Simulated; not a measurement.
Question: Name a neutral molecule of B, C, Si and H with LUMO energy (PBE0/def2-TZVPP) between -2.15 and -1.85 eV and HOMO–LUMO gap (B3LYP/def2-TZVPP) between 4.05 and 4.35 eV (PBE0-D4/def2-TZVP geometry).

Answer: `CB[SiH]1C[SiH2]1` (-2.11 eV, 4.28 eV); `C=CB1C[SiH2]1` (-1.93 eV, 4.26 eV). Other molecules can fit too; these were computed, each in one conformer that needn't be the lowest.

B3LYP here is the variant with VWN-RPA as its local correlation; programs differ in this.

Wall times of runs on species here: PBE0-D4/def2-TZVP relaxation (2 runs), 40 to 44 s each. They ran on 4 threads of Arm Neoverse V1 or Arm Neoverse V2. Shared hosts; development build.
